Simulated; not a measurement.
Reactions of `F[SiH2][AlH][Cl]`.

Isolated molecules relaxed with PBE0-D4/def2-TZVP; ΔE leaves out vibrations. CCSD(T)/CBS is the MP2 limit (def2-TZVPP, def2-QZVPP) plus CCSD(T) − MP2 in def2-TZVPP, frozen cores. This one scheme is used for every species, atoms too. Functionals use def2-TZVPP. B3LYP here is the variant with VWN-RPA as its local correlation; programs differ in this. Open shells (•) are unrestricted, without spin–orbit coupling. Spin–orbit coupling would lower the free atoms: a little for Al, Cl, F, Si. Each species was taken in one conformer, which may not be the lowest. Close contacts that the SMILES don't draw, and that count in the energies: H···Al 1.99 Å in `B[NH][AlH][Cl]`.

| reaction | CCSD/CBS(def2) (kcal/mol) | HF/CBS(def2) (kcal/mol) | B3LYP-D4 (kcal/mol) | PBE-D4 (kcal/mol) |
| --- | --- | --- | --- | --- |
| `F[SiH2][AlH][Cl]` + `C[Si]F` → `[CH3][AlH][SiH2]F` + `F[Si]Cl` | 5.7 | 7.6 | 3.7 | 2.3 |
| `F[SiH2][AlH][Cl]` + `O[SiH2]O[SiH](F)F` → `F[SiH2]O[SiH](F)F` + `O[SiH2][AlH][Cl]` | -0.4 | 0.4 | -0.4 | -0.8 |
| `F[SiH2][AlH][Cl]` + `CCB(C)O` → `O[SiH2][AlH][Cl]` + `CCB(C)F` | 7.1 | 6.4 | 6.4 | 6.4 |
| `F[SiH2][AlH][Cl]` + H₂O → `O[SiH2][AlH][Cl]` + H–F | 9.9 | 12.4 | 9.7 | 8.6 |
| `F[SiH2][AlH][Cl]` + `C[SiH]1CO1` → `[Cl][AlH][SiH]1CO1` + `C[SiH2]F` | -3.4 | -2.1 | -3.8 | -4.4 |
| `F[SiH2][AlH][Cl]` + `OBO` → `OB(O)[SiH2]F` + `[AlH2][Cl]` | 5.7 | 5.8 | 5.5 | 6.3 |
| `F[SiH2][AlH][Cl]` + `N[SiH3]` → `[SiH3][NH][AlH][Cl]` + `F[SiH3]` | -28.5 | -30.0 | -27.7 | -23.2 |
| `F[SiH2][AlH][Cl]` → Al• + Cl• + F• + 3 H• + Si• | 509.4 | 395.2 | 507.4 | 509.0 |
| `F[SiH2][AlH][Cl]` + `BN` → `B[NH][AlH][Cl]` + `F[SiH3]` | -20.4 | -19.1 | -18.1 | -16.0 |
| `F[SiH2][AlH][Cl]` + PH₃ → `P[SiH2][AlH][Cl]` + H–F | 21.6 | 29.8 | 21.9 | 16.6 |

Task: Give the CCSD(T)/CBS values in the same order. (An estimate is asked.)

Result: The calculation gave: 5.1, -0.6, 7.2, 9.5, -4.0, 5.6, -28.6, 515.5, -20.8, 20.2 kcal/mol.

Largest T1 diagnostic: 0.018, for Al•.

Wall times of runs on species here (2 to 14 atoms): PBE-D4/def2-TZVPP single point (24 runs), 0.2 to 4.1 s each; B3LYP-D4/def2-TZVPP single point (24 runs), 0.25 to 8.5 s each; MP2/def2-QZVPP single point (14 runs), 9 to 31 s each; PBE0-D4/def2-TZVP vibrational analysis (22 runs), 0.8 s to 3.2 min each. They ran on 2 to 4 threads of various AMD EPYC, Arm Neoverse and Intel Xeon processors (where recorded). Some hosts were shared, so the times are rough. The program was a development build.
